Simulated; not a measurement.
Relaxation of [CH2Cl]+ (multiplicity 3; pre-relaxed with PBE0/def2-TZVP). Method: frozen-core CCSD(T)/def2-TZVP, unrestricted.

Input:
```yaml
crystal:
  periodic: [false, false, false]
  atoms:
    - { symbol: C, position_ang: [-0.147133, 0.001336, -0.189799] }
    - { symbol: Cl, position_ang: [1.480637, 0.012437, 0.050936] }
    - { symbol: H, position_ang: [-0.675431, 0.934791, 0.081728] }
    - { symbol: H, position_ang: [-0.657973, -0.948664, 0.057135] }
basis:
  gaussian: { orbitals: def2-TZVP }
correlation:
  method: ccsd_t
scf:
  omitted_lower_state_checks: [cluster_reference, increment]
total_charge: 1
magnetization:
  spin_polarized: true
  initial_magnetization: 2
relax:
  f_tol: 0.004
  max_steps: 150
  escape_saddle: false
```

Output:

```
[...]
6 core orbitals not correlated
reference -13554.38461975 eV, -498.1144472840 hartree; 7, 5 occupied and 67, 69 virtual orbitals, 571 factors
densities: 0.48 GiB planned
second order -7.83028769 eV of doubles, -0.00000000 eV of singles
coupled cluster: 0.34 GiB planned
cycle   1  -8.54652173 eV  change   -7.2e-1 eV  update   7.3e-2  0.28 s
cycle   2  -8.83995123 eV  change   -2.9e-1 eV  update   2.8e-2  0.25 s
cycle   3  -8.90127256 eV  change   -6.1e-2 eV  update   1.9e-2  0.25 s
cycle   4  -8.90573325 eV  change   -4.5e-3 eV  update   1.1e-2  0.25 s
cycle   5  -8.90935292 eV  change   -3.6e-3 eV  update   4.4e-3  0.25 s
cycle   6  -8.90937422 eV  change   -2.1e-5 eV  update   1.2e-3  0.25 s
cycle   7  -8.90977798 eV  change   -4.0e-4 eV  update   5.5e-4  0.26 s
cycle   8  -8.90965228 eV  change    1.3e-4 eV  update   1.8e-4  0.25 s
cycle   9  -8.90962278 eV  change    3.0e-5 eV  update   8.1e-5  0.25 s
cycle  10  -8.90963245 eV  change   -9.7e-6 eV  update   2.7e-5  0.26 s
cycle  11  -8.90964025 eV  change   -7.8e-6 eV  update   1.2e-5  0.26 s
cycle  12  -8.90963564 eV  change    4.6e-6 eV  update   3.9e-6  0.25 s
cycle  13  -8.90963333 eV  change    2.3e-6 eV  update   1.6e-6  0.26 s
cycle  14  -8.90963302 eV  change    3.1e-7 eV  update   6.4e-7  0.26 s
cycle  15  -8.90963329 eV  change   -2.6e-7 eV  update   3.3e-7  0.25 s
cycle  16  -8.90963334 eV  change   -5.5e-8 eV  update   1.5e-7  0.25 s
perturbative tasks: 0 of 11400
perturbative tasks: 570 of 11400
perturbative tasks: 1140 of 11400
perturbative tasks: 1710 of 11400
perturbative tasks: 2280 of 11400
perturbative tasks: 2850 of 11400
perturbative tasks: 3420 of 11400
perturbative tasks: 3990 of 11400
perturbative tasks: 4560 of 11400
perturbative tasks: 5130 of 11400
perturbative tasks: 5700 of 11400
perturbative tasks: 6270 of 11400
perturbative tasks: 6840 of 11400
perturbative tasks: 7410 of 11400
perturbative tasks: 7980 of 11400
perturbative tasks: 8550 of 11400
perturbative tasks: 9120 of 11400
perturbative tasks: 9690 of 11400
perturbative tasks: 10260 of 11400
perturbative tasks: 10830 of 11400
perturbative correction -0.35750955 eV, -0.0131382338 hartree
the calculation of the forces begins
relax step   5: F+E_penalty+E_count = -13563.65176265 eV  Δ(F+E_penalty+E_count) = +1.158e-5 eV  max|allowed force component| = 8.408e-3 eV/Å  Δτ_max = 0.0025 Å  (35 SCF iters, rejected (line search))
these checks for a lower state are left out or cut short: starts, cluster_reference, orbital_swaps, neighbouring_geometries, increment
integrals: 0.09 GiB planned
571 factors; integrals over basis functions are off by at most 3.4e-4 eV
mean field: 0.15 GiB planned
mean field -13554.38439802 eV, -498.1144391353 hartree, gradient 2.3e-6 eV, S^2 2.019920; 0 other end points of the search recorded, 0 dependent functions left out
6 core orbitals not correlated
reference -13554.38439802 eV, -498.1144391353 hartree; 7, 5 occupied and 67, 69 virtual orbitals, 571 factors
densities: 0.48 GiB planned
second order -7.83049004 eV of doubles, -0.00000000 eV of singles
coupled cluster: 0.34 GiB planned
cycle   1  -8.54682777 eV  change   -7.2e-1 eV  update   7.3e-2  0.28 s
cycle   2  -8.84026368 eV  change   -2.9e-1 eV  update   2.8e-2  0.25 s
cycle   3  -8.90157568 eV  change   -6.1e-2 eV  update   1.9e-2  0.25 s
cycle   4  -8.90603035 eV  change   -4.5e-3 eV  update   1.1e-2  0.25 s
cycle   5  -8.90964846 eV  change   -3.6e-3 eV  update   4.4e-3  0.25 s
cycle   6  -8.90966923 eV  change   -2.1e-5 eV  update   1.2e-3  0.25 s
cycle   7  -8.91007296 eV  change   -4.0e-4 eV  update   5.5e-4  0.25 s
cycle   8  -8.90994776 eV  change    1.3e-4 eV  update   1.8e-4  0.25 s
cycle   9  -8.90991826 eV  change    2.9e-5 eV  update   8.1e-5  0.25 s
cycle  10  -8.90992798 eV  change   -9.7e-6 eV  update   2.7e-5  0.25 s
cycle  11  -8.90993578 eV  change   -7.8e-6 eV  update   1.2e-5  0.25 s
cycle  12  -8.90993114 eV  change    4.6e-6 eV  update   3.9e-6  0.25 s
cycle  13  -8.90992887 eV  change    2.3e-6 eV  update   1.6e-6  0.25 s
cycle  14  -8.90992851 eV  change    3.6e-7 eV  update   6.3e-7  0.25 s
cycle  15  -8.90992885 eV  change   -3.4e-7 eV  update   3.2e-7  0.25 s
cycle  16  -8.90992886 eV  change   -1.1e-8 eV  update   1.4e-7  0.25 s
perturbative tasks: 0 of 11400
perturbative tasks: 570 of 11400
perturbative tasks: 1140 of 11400
perturbative tasks: 1710 of 11400
perturbative tasks: 2280 of 11400
perturbative tasks: 2850 of 11400
perturbative tasks: 3420 of 11400
perturbative tasks: 3990 of 11400
perturbative tasks: 4560 of 11400
perturbative tasks: 5130 of 11400
perturbative tasks: 5700 of 11400
perturbative tasks: 6270 of 11400
perturbative tasks: 6840 of 11400
perturbative tasks: 7410 of 11400
perturbative tasks: 7980 of 11400
perturbative tasks: 8550 of 11400
perturbative tasks: 9120 of 11400
perturbative tasks: 9690 of 11400
perturbative tasks: 10260 of 11400
perturbative tasks: 10830 of 11400
perturbative correction -0.35745204 eV, -0.0131361200 hartree
the calculation of the forces begins
relax step   6: F+E_penalty+E_count = -13563.65177891 eV  Δ(F+E_penalty+E_count) = -4.686e-6 eV  max|allowed force component| = 3.365e-4 eV/Å  Δτ_max = 0.0005 Å  (33 SCF iters, accepted)
these checks for a lower state are left out or cut short: cluster_reference, increment
integrals: 0.09 GiB planned
571 factors; integrals over basis functions are off by at most 3.4e-4 eV
mean field: 0.15 GiB planned
mean field evaluation 96: about -13554.3477 eV, gradient 2.4e0 eV
mean field -13554.38439802 eV, -498.1144391353 hartree, gradient 2.3e-6 eV, S^2 2.019920; 5 other end points of the search recorded, 0 dependent functions left out
6 core orbitals not correlated
reference -13554.38439802 eV, -498.1144391353 hartree; 7, 5 occupied and 67, 69 virtual orbitals, 571 factors
densities: 0.48 GiB planned
second order -7.83049004 eV of doubles, -0.00000000 eV of singles
coupled cluster: 0.34 GiB planned
cycle   1  -8.54682777 eV  change   -7.2e-1 eV  update   7.3e-2  0.28 s
cycle   2  -8.84026368 eV  change   -2.9e-1 eV  update   2.8e-2  0.25 s
cycle   3  -8.90157568 eV  change   -6.1e-2 eV  update   1.9e-2  0.26 s
cycle   4  -8.90603035 eV  change   -4.5e-3 eV  update   1.1e-2  0.26 s
cycle   5  -8.90964846 eV  change   -3.6e-3 eV  update   4.4e-3  0.26 s
cycle   6  -8.90966922 eV  change   -2.1e-5 eV  update   1.2e-3  0.26 s
cycle   7  -8.91007295 eV  change   -4.0e-4 eV  update   5.5e-4  0.26 s
cycle   8  -8.90994778 eV  change    1.3e-4 eV  update   1.8e-4  0.25 s
cycle   9  -8.90991827 eV  change    3.0e-5 eV  update   8.1e-5  0.26 s
cycle  10  -8.90992798 eV  change   -9.7e-6 eV  update   2.7e-5  0.25 s
cycle  11  -8.90993573 eV  change   -7.8e-6 eV  update   1.2e-5  0.25 s
cycle  12  -8.90993116 eV  change    4.6e-6 eV  update   3.9e-6  0.25 s
cycle  13  -8.90992885 eV  change    2.3e-6 eV  update   1.6e-6  0.25 s
cycle  14  -8.90992851 eV  change    3.4e-7 eV  update   6.3e-7  0.26 s
cycle  15  -8.90992883 eV  change   -3.2e-7 eV  update   3.2e-7  0.25 s
cycle  16  -8.90992885 eV  change   -1.3e-8 eV  update   1.4e-7  0.26 s
perturbative tasks: 0 of 11400
perturbative tasks: 570 of 11400
perturbative tasks: 1140 of 11400
perturbative tasks: 1710 of 11400
perturbative tasks: 2280 of 11400
perturbative tasks: 2850 of 11400
perturbative tasks: 3420 of 11400
perturbative tasks: 3990 of 11400
perturbative tasks: 4560 of 11400
perturbative tasks: 5130 of 11400
perturbative tasks: 5700 of 11400
perturbative tasks: 6270 of 11400
perturbative tasks: 6840 of 11400
perturbative tasks: 7410 of 11400
perturbative tasks: 7980 of 11400
perturbative tasks: 8550 of 11400
perturbative tasks: 9120 of 11400
perturbative tasks: 9690 of 11400
perturbative tasks: 10260 of 11400
perturbative tasks: 10830 of 11400
perturbative correction -0.35745203 eV, -0.0131361200 hartree
the calculation of the forces begins
Total energy: -13563.65177890 eV, -498.4550091010 hartree
Atom 0 at    -0.175109     0.000854    -0.188581 Å, force    -0.000337     0.000104     0.000243 eV/Å
Atom 1 at     1.490157     0.012738     0.053884 Å, force    -0.000128    -0.000034    -0.000014 eV/Å
Atom 2 at    -0.666094     0.948255     0.079846 Å, force     0.000225    -0.000275    -0.000132 eV/Å
Atom 3 at    -0.648854    -0.961947     0.054850 Å, force     0.000240     0.000205    -0.000097 eV/Å
Dipole moment:    -0.245715    -0.003380     0.088690 e Å
Checks for a lower state left out: cluster_reference, increment
```

Vibrations at the relaxed geometry, end of the output:

```
perturbative tasks: 4560 of 11400
perturbative tasks: 5130 of 11400
perturbative tasks: 5700 of 11400
perturbative tasks: 6270 of 11400
perturbative tasks: 6840 of 11400
perturbative tasks: 7410 of 11400
perturbative tasks: 7980 of 11400
perturbative tasks: 8550 of 11400
perturbative tasks: 9120 of 11400
perturbative tasks: 9690 of 11400
perturbative tasks: 10260 of 11400
perturbative tasks: 10830 of 11400
perturbative correction -0.35735374 eV, -0.0131325078 hartree
the calculation of the forces begins
Total energy: -13563.65177742 eV, -498.4550090467 hartree
Atom 0 at    -0.175109     0.000854    -0.188581 Å, force    -0.000336     0.000101     0.000242 eV/Å
Atom 1 at     1.490157     0.012738     0.053885 Å, force    -0.000131    -0.000035    -0.000014 eV/Å
Atom 2 at    -0.666094     0.948255     0.079846 Å, force     0.000225    -0.000275    -0.000132 eV/Å
Atom 3 at    -0.648854    -0.961947     0.054851 Å, force     0.000242     0.000208    -0.000097 eV/Å
Dipole moment:    -0.245715    -0.003380     0.088690 e Å
Vibrations: 583.65 713.07 715.74 1218.80 2950.82 3083.19 cm⁻¹, zero-point energy 0.574374 eV
Checks for a lower state left out: cluster_reference, increment
```

Outcome: the intended bonds are there, in a shape that is pyramidal, angles summing to 348°; minimum. At this level the state lies 72.0 kcal/mol above the end found at multiplicity 1. <S²> of the reference = 2.02. Bonds are judged by distance (1.2 times the sum of covalent radii, 1.32 for bridging hydrogen, 1.5 where pieces are held stiffly; atoms across a flat four-ring of two O, N, S or halogen bridges, and doubly bridged s-block atoms, are not joined).
